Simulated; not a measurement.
Consider the cleavage of the Si–B bond: `CB(N)[SiH3]` + `C[SiH2][AlH][OH]` → `C[SiH2][AlH][O][SiH3]` + `CBN`.

Isolated molecules relaxed with PBE0-D4/def2-TZVP; ΔE leaves out vibrations. CCSD(T)/CBS adds triple-zeta CCSD(T) − MP2 to the extrapolated MP2 energy (def2 sets, frozen cores). DFT in def2-TZVPP. B3LYP here is the variant with VWN-RPA as its local correlation; programs differ in this. Each species was taken in one conformer, which may not be the lowest.

**Question.** Is it downhill or uphill in electronic energy at CCSD(T)/CBS, and by how much? (An estimate is asked.)

**Answer.** Computed: Downhill: ΔE = -29.8 kcal/mol.

**Question.** What do these levels give: PBE, B3LYP, HF/def2-TZVPP, SCS-MP2/def2-TZVPP, CCSD/def2-TZVPP, HF/CBS(def2)? (Estimate.)

**Answer.** Computed: PBE -24.1, B3LYP -30.2, HF/def2-TZVPP -37.2, SCS-MP2/def2-TZVPP -32.3, CCSD/def2-TZVPP -30.8, HF/CBS(def2) -37.9 kcal/mol.

Largest T1 diagnostic among the species: 0.013.

From PBE to PBE0 (25 % exact exchange), in def2-TZVPP and without D4, ΔE moves by −2.4 kcal/mol. In def2-TZVPP, CCSD(T) changes the Hartree–Fock value by +7.5 kcal/mol (the triples alone add +1.0 kcal/mol) and MP2 changes it by +6.0 kcal/mol.

Wall times of runs on species here (9 to 14 atoms): PBE0-D4/def2-TZVPP single point (4 runs), 1.8 to 5 s each; CCSD(T)/def2-TZVPP single point (4 runs), 25 s to 12 min each. They ran on 2 to 4 threads of Arm Neoverse V1 or Intel Xeon Platinum 8488C (where recorded). Some hosts were shared, so the times are rough. The program was a development build.
